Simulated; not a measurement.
Program: an electronic-structure code. Geometries: PBE0-D4/def2-TZVP. ΔE: electronic, gas phase. CCSD(T)/CBS adds triple-zeta CCSD(T) − MP2 to the extrapolated MP2 energy (def2 sets, frozen cores). DFT in def2-TZVPP. Elements past krypton have def2 core potentials. For In outer-core shells are correlated without core-valence functions, which leaves a few kJ/mol of doubt a bond. One conformer a species, not always the lowest. Close contacts that the SMILES don't draw, and that count in the energies: In···F 2.49 Å in `CC(F)[SiH2][CH2][InH2]`; In···S 2.82 Å in `CS[SiH]([SiH3])[CH2][InH2]`.

Consider the formal exchange of groups at a C–Si bond: `CC(F)[SiH2][CH2][InH2]` + `CS[SiH2][SiH3]` → `CS[SiH]([SiH3])[CH2][InH2]` + `CC(F)[SiH3]`.

```tsv
level	ΔE (kJ/mol)
ωB97X-V	-0.2
B2PLYP	-0.1
PBE0	-4.8
SCS-MP2/def2-QZVPP	-5.4
```

(1) What does CCSD(T)/CBS give? (Estimate.)

Largest T1 diagnostic among the species: 0.013.

Results:

(1) Computed: -6.8 kJ/mol. The listed levels differ from it by 6.6, 6.7, 2.0, 1.4 kJ/mol.

In def2-TZVPP, CCSD(T) changes the Hartree–Fock value by −17.9 kJ/mol (the triples alone add −3.7 kJ/mol) and MP2 changes it by −23.2 kJ/mol. The D4 term adds −7.9 kJ/mol with B3LYP and −4.5 kJ/mol with PBE0; it sums over pairs of atoms, weighted by their polarisabilities, and B3LYP, whose exchange is more repulsive, gets the larger term.

B3LYP here is the variant with VWN-RPA as its local correlation; programs differ in this.

CCSD(T)/CBS has its own doubt, a few kJ/mol and more with outer-core shells, so smaller differences from it don't rank the levels.

Wall times of runs on species here (11 to 17 atoms): PBE0-D4/def2-TZVPP single point (4 runs), 2.5 to 4.3 s each on 2 to 4 threads, plus one NVIDIA H100 GPU for 2 of the runs; PBE0-D4/def2-TZVP vibrational analysis (2 runs), 1.9 to 3.2 min each on 2 threads, plus one NVIDIA H100 GPU for one of the runs. They ran on AMD EPYC 7R13 or Arm Neoverse V1. The hosts and some GPUs were shared, and the program was a development build.
